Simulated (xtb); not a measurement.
HCu, charge +1, quartet, at a GFN2-xTB geometry of the parent state (such geometries of metal compounds can be far from the true shape) (the quartet is an excited state; the ground state of this cation is a doublet).

Here is a job for xtb.
```
$ xtb mol.xyz --gfn 2 --chrg 1 --uhf 3 --json

# file mol.xyz
2

Cu    -0.00000000    -0.00000000    -0.04926702
H      0.00000000     0.00000000     1.42874357
```

Q: What is the computed partial charges in atom order (GFN2-xTB in xtb)?

A: Cu1 0.76, H2 0.24

Q: What is the computed total energy (GFN2-xTB)?

A: -3.5906 Eh
